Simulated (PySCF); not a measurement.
**Circular dichroism: SMILES B[C@H]1OC(=C)C[C@@H]1Cl, C5H8BClO**

Molfile (atoms numbered from 1):
```
C5H8BClO
     RDKit          3D

 16 16  0  0  0  0  0  0  0  0999 V2000
   -1.6119    1.8887   -0.6912 B   0  0  0  0  0  0  0  0  0  0  0  0
   -0.6142    0.6717   -0.6624 C   0  0  1  0  0  0  0  0  0  0  0  0
    0.6788    0.9605   -0.1290 O   0  0  0  0  0  0  0  0  0  0  0  0
    1.2444   -0.1713    0.3839 C   0  0  0  0  0  0  0  0  0  0  0  0
    2.4710   -0.1948    0.8805 C   0  0  0  0  0  0  0  0  0  0  0  0
    0.2763   -1.3276    0.3078 C   0  0  0  0  0  0  0  0  0  0  0  0
   -1.0497   -0.6114    0.0769 C   0  0  2  0  0  0  0  0  0  0  0  0
   -2.2111   -1.5609   -0.8693 Cl  0  0  0  0  0  0  0  0  0  0  0  0
   -1.2168    2.9657   -0.4972 H   0  0  0  0  0  0  0  0  0  0  0  0
   -2.7289    1.6739   -0.9457 H   0  0  0  0  0  0  0  0  0  0  0  0
   -0.4775    0.3927   -1.7283 H   0  0  0  0  0  0  0  0  0  0  0  0
    3.0855    0.6853    0.8836 H   0  0  0  0  0  0  0  0  0  0  0  0
    2.8790   -1.0977    1.2922 H   0  0  0  0  0  0  0  0  0  0  0  0
    0.5196   -1.9659   -0.5459 H   0  0  0  0  0  0  0  0  0  0  0  0
    0.2858   -1.9354    1.2102 H   0  0  0  0  0  0  0  0  0  0  0  0
   -1.5380   -0.3647    1.0227 H   0  0  0  0  0  0  0  0  0  0  0  0
  1  2  1  0
  2  3  1  0
  3  4  1  0
  4  5  2  0
  4  6  1  0
  6  7  1  0
  7  8  1  0
  7  2  1  0
  1  9  1  0
  1 10  1  0
  2 11  1  6
  5 12  1  0
  5 13  1  0
  6 14  1  0
  6 15  1  0
  7 16  1  1
M  END
```

Level of theory: TDDFT PBE0/def2-SVPD circular dichroism and optical rotation, one conformer, gas phase (PySCF). Geometry: GFN2-xTB.

States above about 6.6 eV (minus the energy of the highest occupied orbital) lie near or above the ionisation threshold and depend on the basis.

Problem. What are the CIP labels of the stereocentres?

Solution. C2 R, C7 S.

Problem. Which excitations and rotatory strengths does the calculation give?

Solution. Rotatory strengths R in 10⁻⁴⁰ esu² cm², velocity form and length form (origin at the centre of mass); f in length form.
| state | E (eV) | λ (nm) | f | R (velocity) | R (length) | main |
| --- | --- | --- | --- | --- | --- | --- |
| 1 | 3.73 | 333 | 0.003 | -2.1 | -1.8 | HOMO→LUMO 0.99 |
| 2 | 5.40 | 230 | 0.004 | +17.0 | +17.0 | HOMO−1→LUMO 0.85, HOMO−3→LUMO 0.10 |
| 3 | 5.73 | 217 | 0.011 | -2.6 | -2.0 | HOMO→LUMO+1 0.85, HOMO→LUMO+2 0.11 |
| 4 | 5.84 | 212 | 0.003 | -4.8 | -4.8 | HOMO−2→LUMO 0.92 |
| 5 | 6.06 | 204 | 0.010 | +9.1 | +9.4 | HOMO−3→LUMO 0.73, HOMO−1→LUMO 0.12 |
| 6 | 6.22 | 199 | 0.001 | -20.5 | -20.3 | HOMO−4→LUMO 0.79 |
| 7 | 6.31 | 196 | 0.118 | -1.3 | +1.2 | HOMO→LUMO+2 0.71, HOMO→LUMO+1 0.09 |
| 8 | 6.71 | 185 | 0.155 | -13.2 | -14.5 | HOMO→LUMO+3 0.68, HOMO→LUMO+5 0.13 |
| 9 | 6.81 | 182 | 0.012 | -4.7 | -7.0 | HOMO→LUMO+4 0.63, HOMO→LUMO+6 0.15 |
| 10 | 7.00 | 177 | 0.105 | -33.6 | -33.2 | HOMO→LUMO+5 0.71, HOMO→LUMO+4 0.11 |
| 11 | 7.16 | 173 | 0.023 | +18.6 | +16.6 | HOMO→LUMO+6 0.69, HOMO→LUMO+5 0.11 |
| 12 | 7.18 | 173 | 0.006 | +22.7 | +22.8 | HOMO−1→LUMO+1 0.49, HOMO−5→LUMO 0.28 |

For state 7 the two forms differ in sign, so the sign of R isn't settled.

Among the states computed, the strongest CD band (largest |R|) is state 10. The largest dissymmetry factor in size, g = 4R/(D+G), with D and G the electric and magnetic dipole strengths, is -0.19 for state 6 (velocity form, f = 0.001), among bands with |R| over 0.5. The mirror image has the same energies and oscillator strengths and all R with the opposite sign.

Timing: the PySCF run behind this (16 atoms in its input) took 91 s on one thread of Arm Neoverse V2, with a peak memory of 0.99 GiB. The host was shared with other jobs, which can slow a run.
